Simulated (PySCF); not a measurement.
Level of theory: PySCF with M06-2X/def2-TZVP.

```python
import json, numpy as np
from pyscf import gto, dft
from fastk import lowrank_exchange
atoms = """
N      1.196190    -0.088965     0.000109
C     -0.018376    -0.226753     0.000312
O     -1.177881    -0.358299     0.000533
"""
def scf(charge, spin, dm0=None):
    mol = gto.M(atom=atoms, basis='def2-tzvp', ecp={}, charge=charge, spin=spin, verbose=4, max_memory=4298)
    mf = dft.KS(mol, xc='m062x').density_fit(auxbasis="def2-universal-jkfit")
    mf.grids.level = 4
    mf.conv_tol = 1e-8
    mf.max_cycle = 60
    mf.kernel(dm0)
    if not mf.converged:
        mf = mf.newton().run(mf.mo_coeff, mf.mo_occ).undo_soscf()
    return mf
mf = scf(0, 1)
lowrank_exchange(mf)  # same exchange matrices as the stock routine, built faster for response steps
mo, _, stable, _ = mf.stability(return_status=True)
if not stable:
    mf.kernel(mf.make_rdm1(mo, mf.mo_occ))
e, occ = np.ravel(mf.mo_energy), np.ravel(mf.mo_occ)
ev = 27.211386245988
occupied, empty = np.sort(e[occ > 0]) * ev, np.sort(e[occ == 0]) * ev
print("highest occupied levels (eV):", np.round(occupied[-6:], 3))
print("lowest empty levels (eV):", np.round(empty[:6], 3))
res = dict(converged=bool(mf.converged), energy=mf.e_tot, dispersion=float(mf.get_dispersion()) if mf.do_disp() else 0.0, nlc=bool(mf.do_nlc()), nao=mf.mol.nao, cycles=mf.cycles,
           occupied=occupied[-8:].tolist(), empty=empty[:8].tolist(), dipole=mf.dip_moment().tolist(), s2=float(mf.spin_square()[0]),
           mulliken=mf.mulliken_pop(verbose=3)[1].tolist(), meta_lowdin=mf.mulliken_meta(verbose=3)[1].tolist())
res["spin_pop"] = mf.mulliken_spin_pop(verbose=3)[1].tolist()
json.dump(res, open("result.json", "w"))
```

Output (fastk is a local helper that only speeds up exchange builds; the second block of atomic charges is the meta-Löwdin one):

```
nuclear repulsion = 52.3519201217725
number of shells = 33
number of NR pGTOs = 138
number of NR cGTOs = 93
basis = def2-tzvp
ecp = {}

******** <class 'pyscf.df.df_jk.DFUKS'> ********
method = DFUKS
initial guess = minao
damping factor = 0
level_shift factor = 0
DIIS = <class 'pyscf.scf.diis.CDIIS'>
diis_start_cycle = 1
diis_space = 8
diis_damp = 0
SCF conv_tol = 1e-08
SCF conv_tol_grad = None
SCF max_cycles = 60
direct_scf = False
number electrons alpha = 11  beta = 10
XC library pyscf.dft.libxc version 7.1.2
    S. Lehtola, C. Steigemann, M. J. T. Oliveira, and M. A. L. Marques,  SoftwareX 7, 1–5 (2018)
XC functionals = m062x
    Y. Zhao and D. G. Truhlar,  Theor. Chem. Acc. 120, 215 (2008)
    Y. Zhao and D. G. Truhlar,  Theor. Chem. Acc. 120, 215 (2008)
radial grids:
    Treutler-Ahlrichs [JCP 102, 346 (1995); DOI:10.1063/1.469408] (M4) radial grids

becke partition: Becke, JCP 88, 2547 (1988); DOI:10.1063/1.454033
grids dens level: 4
symmetrized grids: False
small_rho_cutoff = 0
tot grids = 84744
******** <class 'pyscf.df.df.DF'> ********
auxbasis = def2-universal-jkfit
init E= -168.435876749583
  alpha nocc = 11  HOMO = -0.319812170583403  LUMO = 0.0614991123997039

WARN: beta  nocc = 10  HOMO -0.319813361843856 >= LUMO -0.319812170583405

WARN: HOMO -0.319812170583403 >= LUMO -0.319812170583405

cycle= 1 E= -167.925881118578  delta_E= 0.51  |g|= 0.428  |ddm|= 1.25
  alpha nocc = 11  HOMO = -0.395514658755427  LUMO = 0.0383015657311486
  beta  nocc = 10  HOMO = -0.383737600235921  LUMO = -0.203034518473409
  HOMO = -0.383737600236  LUMO = -0.203034518473  gap/eV = 4.91718
cycle= 2 E= -167.819836825334  delta_E= 0.106  |g|= 0.716  |ddm|= 0.507
  alpha nocc = 11  HOMO = -0.408788018046831  LUMO = 0.0551482070837608
  beta  nocc = 10  HOMO = -0.392722640236212  LUMO = -0.191780077542425
  HOMO = -0.392722640236  LUMO = -0.191780077542  gap/eV = 5.46793
cycle= 3 E= -167.999885714347  delta_E= -0.18  |g|= 0.0848  |ddm|= 0.308
  alpha nocc = 11  HOMO = -0.407860323076271  LUMO = 0.0633340911506757
  beta  nocc = 10  HOMO = -0.390390002453071  LUMO = -0.183845029707552
  HOMO = -0.390390002453  LUMO = -0.183845029708  gap/eV = 5.62037
cycle= 4 E= -168.0025139926  delta_E= -0.00263  |g|= 0.0415  |ddm|= 0.064
  alpha nocc = 11  HOMO = -0.403117530874596  LUMO = 0.0655220741936304
  beta  nocc = 10  HOMO = -0.384247860759348  LUMO = -0.174855004520584
  HOMO = -0.384247860759  LUMO = -0.174855004521  gap/eV = 5.69787
cycle= 5 E= -168.003378026693  delta_E= -0.000864  |g|= 0.0105  |ddm|= 0.0261
  alpha nocc = 11  HOMO = -0.406199447879622  LUMO = 0.0652902845842931
  beta  nocc = 10  HOMO = -0.386091938973543  LUMO = -0.175793960176101
  HOMO = -0.386091938974  LUMO = -0.175793960176  gap/eV = 5.72250
cycle= 6 E= -168.003487400505  delta_E= -0.000109  |g|= 0.00455  |ddm|= 0.00979
  alpha nocc = 11  HOMO = -0.40585108557401  LUMO = 0.0657197127135376
  beta  nocc = 10  HOMO = -0.38468098350188  LUMO = -0.174496534030634
  HOMO = -0.384680983502  LUMO = -0.174496534031  gap/eV = 5.71941
cycle= 7 E= -168.003527776208  delta_E= -4.04e-05  |g|= 0.00152  |ddm|= 0.00785
  alpha nocc = 11  HOMO = -0.406284924961277  LUMO = 0.0657609209461292
  beta  nocc = 10  HOMO = -0.38452714566694  LUMO = -0.174710115689258
  HOMO = -0.384527145667  LUMO = -0.174710115689  gap/eV = 5.70941
cycle= 8 E= -168.003534878544  delta_E= -7.1e-06  |g|= 0.000504  |ddm|= 0.00379
  alpha nocc = 11  HOMO = -0.406308051387697  LUMO = 0.065814733492271
  beta  nocc = 10  HOMO = -0.384400162470822  LUMO = -0.174740164805002
  HOMO = -0.384400162471  LUMO = -0.174740164805  gap/eV = 5.70514
cycle= 9 E= -168.003535451959  delta_E= -5.73e-07  |g|= 0.00013  |ddm|= 0.00114
  alpha nocc = 11  HOMO = -0.406319195227614  LUMO = 0.0658193597857348
  beta  nocc = 10  HOMO = -0.384391147891439  LUMO = -0.174767287807718
  HOMO = -0.384391147891  LUMO = -0.174767287808  gap/eV = 5.70416
cycle= 10 E= -168.003535489775  delta_E= -3.78e-08  |g|= 3.84e-05  |ddm|= 0.000281
  alpha nocc = 11  HOMO = -0.406319558745224  LUMO = 0.0658209848715963
  beta  nocc = 10  HOMO = -0.384393696119659  LUMO = -0.174771735620848
  HOMO = -0.38439369612  LUMO = -0.174771735621  gap/eV = 5.70410
cycle= 11 E= -168.003535493065  delta_E= -3.29e-09  |g|= 1.79e-05  |ddm|= 8.05e-05
  alpha nocc = 11  HOMO = -0.40631888884829  LUMO = 0.0658214736770368
  beta  nocc = 10  HOMO = -0.384395001722542  LUMO = -0.17477181927832
  HOMO = -0.384395001723  LUMO = -0.174771819278  gap/eV = 5.70414
Extra cycle  E= -168.003535493188  delta_E= -1.23e-10  |g|= 2.27e-05  |ddm|= 2.17e-05
converged SCF energy = -168.003535493188  <S^2> = 0.76614109  2S+1 = 2.0160765
uhf_internal: lowest eigs of H = [-5.79629862e-05  2.04952225e-01  3.33260101e-01]
<class 'pyscf.df.df_jk.DFUKS'> wavefunction has an internal instability

******** <class 'pyscf.df.df_jk.DFUKS'> ********
method = DFUKS
initial guess = minao
damping factor = 0
level_shift factor = 0
DIIS = <class 'pyscf.scf.diis.CDIIS'>
diis_start_cycle = 1
diis_space = 8
diis_damp = 0
SCF conv_tol = 1e-08
SCF conv_tol_grad = None
SCF max_cycles = 60
direct_scf = False
number electrons alpha = 11  beta = 10
XC library pyscf.dft.libxc version 7.1.2
    S. Lehtola, C. Steigemann, M. J. T. Oliveira, and M. A. L. Marques,  SoftwareX 7, 1–5 (2018)
XC functionals = m062x
    Y. Zhao and D. G. Truhlar,  Theor. Chem. Acc. 120, 215 (2008)
    Y. Zhao and D. G. Truhlar,  Theor. Chem. Acc. 120, 215 (2008)
radial grids:
    Treutler-Ahlrichs [JCP 102, 346 (1995); DOI:10.1063/1.469408] (M4) radial grids

becke partition: Becke, JCP 88, 2547 (1988); DOI:10.1063/1.454033
grids dens level: 4
symmetrized grids: False
small_rho_cutoff = 0
init E= -167.996290210031
  alpha nocc = 11  HOMO = -0.405157666937015  LUMO = 0.0656044298290617
  beta  nocc = 10  HOMO = -0.386732169518705  LUMO = -0.172683032528742
  HOMO = -0.386732169519  LUMO = -0.172683032529  gap/eV = 5.82457
cycle= 1 E= -168.003001948385  delta_E= -0.00671  |g|= 0.0179  |ddm|= 0.0695
  alpha nocc = 11  HOMO = -0.405516424481437  LUMO = 0.0659052381858949
  beta  nocc = 10  HOMO = -0.385254774999414  LUMO = -0.174019280610764
  HOMO = -0.385254774999  LUMO = -0.174019280611  gap/eV = 5.74801
cycle= 2 E= -168.003444192413  delta_E= -0.000442  |g|= 0.0093  |ddm|= 0.0201
  alpha nocc = 11  HOMO = -0.405700825601137  LUMO = 0.065815265947414
  beta  nocc = 10  HOMO = -0.384604447274381  LUMO = -0.174412597088299
  HOMO = -0.384604447274  LUMO = -0.174412597088  gap/eV = 5.71961
cycle= 3 E= -168.003472292194  delta_E= -2.81e-05  |g|= 0.0117  |ddm|= 0.0102
  alpha nocc = 11  HOMO = -0.406288769187462  LUMO = 0.0657907703423355
  beta  nocc = 10  HOMO = -0.384605754580384  LUMO = -0.17488626398611
  HOMO = -0.38460575458  LUMO = -0.174886263986  gap/eV = 5.70676
cycle= 4 E= -168.00353416567  delta_E= -6.19e-05  |g|= 0.000883  |ddm|= 0.00641
  alpha nocc = 11  HOMO = -0.406171847648032  LUMO = 0.0658327319236491
  beta  nocc = 10  HOMO = -0.384328609668632  LUMO = -0.174703501998469
  HOMO = -0.384328609669  LUMO = -0.174703501998  gap/eV = 5.70419
cycle= 5 E= -168.003535736905  delta_E= -1.57e-06  |g|= 0.000667  |ddm|= 0.00143
  alpha nocc = 11  HOMO = -0.406295400840857  LUMO = 0.0658345051593692
  beta  nocc = 10  HOMO = -0.384399974706081  LUMO = -0.174778159584999
  HOMO = -0.384399974706  LUMO = -0.174778159585  gap/eV = 5.70410
cycle= 6 E= -168.00353608121  delta_E= -3.44e-07  |g|= 0.000201  |ddm|= 0.000581
  alpha nocc = 11  HOMO = -0.406321657067089  LUMO = 0.0658176087242559
  beta  nocc = 10  HOMO = -0.384413990752073  LUMO = -0.174787970088769
  HOMO = -0.384413990752  LUMO = -0.174787970089  gap/eV = 5.70421
cycle= 7 E= -168.003536137294  delta_E= -5.61e-08  |g|= 7.05e-05  |ddm|= 0.000246
  alpha nocc = 11  HOMO = -0.406311468470832  LUMO = 0.0658227677878038
  beta  nocc = 10  HOMO = -0.384400279720602  LUMO = -0.174768409551199
  HOMO = -0.384400279721  LUMO = -0.174768409551  gap/eV = 5.70437
cycle= 8 E= -168.003536150749  delta_E= -1.35e-08  |g|= 2.86e-05  |ddm|= 0.00015
  alpha nocc = 11  HOMO = -0.406315183984937  LUMO = 0.0658205421555635
  beta  nocc = 10  HOMO = -0.384403081515472  LUMO = -0.174770692037928
  HOMO = -0.384403081515  LUMO = -0.174770692038  gap/eV = 5.70439
cycle= 9 E= -168.003536152889  delta_E= -2.14e-09  |g|= 9.59e-06  |ddm|= 6.72e-05
  alpha nocc = 11  HOMO = -0.406313923261077  LUMO = 0.0658210220758519
  beta  nocc = 10  HOMO = -0.384401461485325  LUMO = -0.174769425536841
  HOMO = -0.384401461485  LUMO = -0.174769425537  gap/eV = 5.70438
Extra cycle  E= -168.003536153085  delta_E= -1.96e-10  |g|= 5.63e-06  |ddm|= 1.4e-05
converged SCF energy = -168.003536153085  <S^2> = 0.76614195  2S+1 = 2.0160773
highest occupied levels (eV): [-14.91  -14.345 -13.601 -11.887 -11.056 -10.46 ]
lowest empty levels (eV): [-4.756  1.791  1.791  1.844  2.297  2.458]
Dipole moment(X, Y, Z, Debye): -0.64653, -0.07333,  0.00007
 ** Mulliken atomic charges   ( Nelec_alpha | Nelec_beta ) **
charge of  0N =     -0.15171  (     3.93974      3.21197 )
charge of  1C =      0.27460  (     2.83086      2.89454 )
charge of  2O =     -0.12289  (     4.22940      3.89349 )
 ** Mulliken pop alpha/beta on meta-lowdin orthogonal AOs **
 ** Mulliken atomic charges   ( Nelec_alpha | Nelec_beta ) **
charge of  0N =     -0.22143  (     3.97812      3.24331 )
charge of  1C =      0.46975  (     2.72738      2.80287 )
charge of  2O =     -0.24833  (     4.29450      3.95382 )
 ** Mulliken Spin Density (per atom)  **
spin density of  0 N =      0.72777
spin density of  1 C =     -0.06367
spin density of  2 O =      0.33591
```

Cost: about 2.1 core-minutes (a rough figure).
